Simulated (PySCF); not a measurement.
How methods differ on the ionisation energy of Sg(71+)

Sg(71+) [Ar] 3d10 4s2 4p5 (2P) → Sg(72+) [Ar] 3d10 4s2 4p4 (3P), as a difference of total energies. All numbers are calculated (PySCF 2.14, scalar relativity by spin-free X2C-1e, in an even-tempered Gaussian basis (17 s from 13 bohr⁻², ratio 2.5; 14 p from 17 bohr⁻², ratio 2.5; 7 d from 30 bohr⁻², ratio 2.5; 4 f from 81 bohr⁻², ratio 2.7; 4 g from 120 bohr⁻², ratio 2.7)). Correlated levels: outer shells: [Ne] frozen; virtual orbitals above 40 to 60 times the deepest correlated orbital energy dropped. The calculations carry no spin-orbit coupling.

| method | ionisation energy (eV) |
| --- | --- |
| UHF | 5677.8 |
| LDA | 5680.9 |
| PBE | 5680.2 |
| PBE0 | 5680.1 |
| r2SCAN | 5680.2 |
| PW91 | 5681.0 |
| B3LYP | 5680.6 |
| MP2 (outer shells) | 5679.5 |
| SCS-MP2 (outer shells) | 5679.4 |

Spin-orbit coupling is strong in these open shells (close to jj coupling). The scalar numbers leave it out and a first-order estimate fails, so it can dominate the gap to the real levels.

Breit and QED terms and the two-electron picture change are absent.

For comparison: 5490 ± 60 eV (theoretical estimate listed by NIST; NIST Atomic Spectra Database, ionization energies).
